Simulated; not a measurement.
Ideal-gas functions of ClFGe2H2O, SMILES `[F][Ge@H]1[O][Ge@H]1[Cl]` at 298.15 K and 1 bar, from a frequency run at PBE0-D4/def2-TZVP.

Molar mass 217.69 g/mol, point group C1 (symmetry number 1), electronic degeneracy 1, moments of inertia 143.248, 491.477, 579.563 u Å². Harmonic wavenumbers (cm⁻¹, unscaled): 80, 120, 165, 241, 301, 373, 448, 609, 646, 700, 713, 731, 764, 2161, 2164.

Use S(trans) = R[1.5 ln M + 2.5 ln T − 1.1517]; rotational temperatures θ = 24.2544 K / I; S(rot) = R[ln(√π/σ · √(T³/θAθBθC)) + 1.5]; for each mode x = 1.438777 ν̃/T, S = R[x/(eˣ − 1) − ln(1 − e⁻ˣ)] and H = RT x/(eˣ − 1); 1 cm⁻¹ = 0.0119627 kJ/mol; R = 8.31446 J/(mol·K).

Question: By hand: the entropy, in J/(mol·K).

Answer: Translation 176.0. Rotation: θ = 0.1693, 0.0494, 0.0418 K, giving 121.4. Vibration, mode by mode: 16.28, 12.97, 10.43, 7.51, 5.91, 4.47, 3.35, 1.82, 1.58, 1.28, 1.22, 1.14, 1.00, 0.00, 0.00, in all 68.9. Electronic 0.0. Sum 366.3 J/(mol·K).

Question: By hand: H − E and G − E in kJ/mol, counted from the electronic energy.

Answer: Zero-point energy ½ × 10216 × 0.0119627 = 61.1; thermal vibration 11.3; translation, rotation and pV give 4 RT = 9.9. H − E = 82.3 kJ/mol, and G − E = 82.3 − 298.15 × 366.3/1000 = -26.9 kJ/mol.

Vibration gives 19 % of the entropy, 29.3 J/(mol·K) of it from the modes under 150 cm⁻¹: soft modes count most, and the harmonic formula is weakest for them. The sum counts one conformer and one mirror image; others add a mixing term.

Wall-clock times of runs on this molecule (7 atoms): PBE0-D4/def2-TZVP relaxation, 24 s; PBE0-D4/def2-TZVP vibrational analysis, 83 s. They ran on 4 threads of Intel Xeon 6975P-C. The hosts were shared with other jobs. The program was a development build.
